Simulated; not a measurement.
`B[SiH](C)S` + H₂O → `C[SiH](O)S` + BH₃ at 400 K and 1 bar (formal hydrolysis of the Si–B bond).

Computed with an electronic-structure code on PBE0-D4/def2-TZVP structures; ΔE is electronic, products minus reactants. CCSD(T)/CBS adds triple-zeta CCSD(T) − MP2 to the extrapolated MP2 energy (def2 sets, frozen cores). This one scheme is used for every species. One conformer a species, not always the lowest.

```
     species  CCSD(T)/CBS energy (Eh)  H − E (kJ/mol)  S (J/(mol·K))
`B[SiH](C)S`               -753.91453           232.8          392.1
         H₂O                -76.37941            69.8          198.6
`C[SiH](O)S`               -803.78841           215.6          370.3
         BH₃                -26.55200            82.6          199.4
```

H − E and S are ideal-gas, rigid-rotor, harmonic terms from PBE0-D4/def2-TZVP, for one conformer and one mirror image of each species. 1 Eh = 2625.50 kJ/mol, R = 8.31446 J/(mol·K).

Task: By hand: ΔE, ΔH, ΔS and ΔG.

Result: ΔE = (-803.78841) + (-26.55200) − (-753.91453) − (-76.37941) = -0.04647 Eh = -122.0 kJ/mol. Δ(H − E) = 215.6 + 82.6 − 232.8 − 69.8 = -4.4, so ΔH = -126.4 kJ/mol. ΔS = 370.3 + 199.4 − 392.1 − 198.6 = -21.0 J/(mol·K). ΔG = -126.4 − 400 × (-21.0)/1000 = -118.0 kJ/mol.

Task: By hand: the equilibrium constant, and the temperature at which ΔG would vanish if ΔH and ΔS stayed fixed.

Result: log₁₀ K = −ΔG/(RT ln 10) = 15.4. ΔG = 0 at ΔH/ΔS = 6019 K, far beyond where these terms or the molecules hold.

ΔH outweighs TΔS. A doubt of 5 kJ/mol in ΔE shifts log₁₀ K by 0.7 here. Other conformers and mirror images would add mixing entropy, several J/(mol·K) or more a flexible species. These are equilibria of isolated gas molecules and say nothing of rates. Largest T1 diagnostic: 0.011 (customary marks: 0.02 for closed shells, 0.045 for open ones).

Wall-clock times of runs on species here (3 to 11 atoms): PBE0-D4/def2-TZVP relaxation (4 runs), 0.8 s to 1.8 min each; PBE0-D4/def2-TZVP vibrational analysis (4 runs), 0.8 s to 5.8 min each. They ran on 2 threads of Arm Neoverse N1 or Arm Neoverse V2 (where recorded). Some hosts were shared, and the program was a development build.
